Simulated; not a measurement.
Reaction (hydrogenolysis of the Si–Se bond): `CS[SiH2][SeH]` + H₂ → `CS[SiH3]` + H₂Se

Isolated molecules relaxed with PBE0-D4/def2-TZVP; ΔE leaves out vibrations. CCSD(T)/CBS is the MP2 limit (def2-TZVPP, def2-QZVPP) plus CCSD(T) − MP2 in def2-TZVPP, frozen cores. This one scheme is used for every species. DFT in def2-TZVPP. For Se outer-core shells are correlated without core-valence functions, which leaves a few kJ/mol of doubt a bond. Scalar relativity is left out up to krypton. Each species was taken in one conformer, which may not be the lowest.

```tsv
level	ΔE (kcal/mol)
PBE0-D4	12.1
CCSD/def2-TZVPP	8.8
MP2/def2-QZVPP	14.0
SCS-MP2/def2-QZVPP	11.5
```

**Question.** What does CCSD(T)/CBS give? (An estimate is asked.)

**Answer.** Computed: +12.1 kcal/mol. The listed levels differ from it by 0.0, -3.3, 1.9, -0.6 kcal/mol.

Largest T1 diagnostic among the species: 0.010.

In def2-TZVPP, CCSD(T) changes the Hartree–Fock value by +5.5 kcal/mol (the triples alone add +1.4 kcal/mol) and MP2 changes it by +8.4 kcal/mol. The D4 term adds +3.2 kcal/mol with B3LYP and +1.7 kcal/mol with PBE0; it sums over pairs of atoms, weighted by their polarisabilities, and B3LYP, whose exchange is more repulsive, gets the larger term.

B3LYP here is the variant with VWN-RPA as its local correlation; programs differ in this.

CCSD(T)/CBS has its own doubt, a few kJ/mol and more with outer-core shells, so smaller differences from it don't rank the levels.

Wall times of runs on species here (2 to 10 atoms): PBE0-D4/def2-TZVPP single point (4 runs), 0.05 to 4.2 s each on 2 to 4 threads; MP2/def2-QZVPP single point (2 runs), 6.5 to 30 s each on 4 threads. They ran on various AMD EPYC and Arm Neoverse processors (where recorded). Some hosts were shared, and the program was a development build.
